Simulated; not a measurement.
Pd+, 45 electrons, occupied as [Kr] 4d9 (the NIST ground configuration).

Method: scalar-relativistic Kohn-Sham, PBE, spin-polarised, spherical densities, finite nucleus; open shells are filled with parallel spins first (spin-orbit coupling, left out, can overturn this in heavy ions); Fermi nuclear charge, rms radius 4.5318 fm; computed with a radial shooting solver on a logarithmic mesh with Libxc functionals.

Energy parts (Ry):
total: -10090.93100
kinetic: 10466.44245
electron-nucleus: -24347.54338
Hartree: 4077.32373
exchange-correlation: -287.15381

Orbitals (lengths in bohr, moments of r in powers of bohr; <r^-3> diverges for s and p1/2):
orbital  occ.  eigenvalue (Ry)      <r>   <1/r>      <r^4>  <r^-3>
1s up       1        -1776.946  0.03185   48.23  4.883e-06       -
1s down     1        -1776.946  0.03185   48.23  4.883e-06       -
2s up       1        -260.1556   0.1383   10.94  0.0008750       -
2s down     1        -260.1437   0.1383   10.94  0.0008749       -
2p up       3        -233.3320   0.1206   10.58  0.0006271    3504
2p down     3        -233.3230   0.1206   10.58  0.0006270    3504
3s up       1        -47.58776   0.3793   3.827    0.04160       -
3s down     1        -47.58190   0.3793   3.827    0.04159       -
3p up       3        -38.77055   0.3787   3.645    0.04476   618.1
3p down     3        -38.76382   0.3787   3.645    0.04473   618.0
3d up       5        -24.76661   0.3577   3.419    0.04391   84.12
3d down     5        -24.75595   0.3576   3.419    0.04386   84.12
4s up       1         -7.12898   0.9457   1.455      1.554       -
4s down     1         -7.07964   0.9452   1.456      1.552       -
4p up       3         -4.61552    1.041   1.302      2.455   99.07
4p down     3         -4.56410    1.040   1.303      2.457   99.29
4d up       5         -1.09742    1.456  0.9316      14.15   7.461
4d down     4         -1.04844    1.467  0.9275      14.90   7.410

The highest occupied level is 4d down at -14.265 eV. For comparison, the ionisation energy in NIST's Atomic Spectra Database is 19.4 eV (semi-empirical). In exact Kohn-Sham theory the highest level is minus the ionisation energy, but local and semilocal functionals leave it too shallow, through self-interaction and a potential that decays too fast; potentials with the right tail come closer. The density falls to 0.001 e/bohr^3 at r = 3.67 bohr.

The run behind this took 0.28 s of wall time on one thread (processor not recorded).
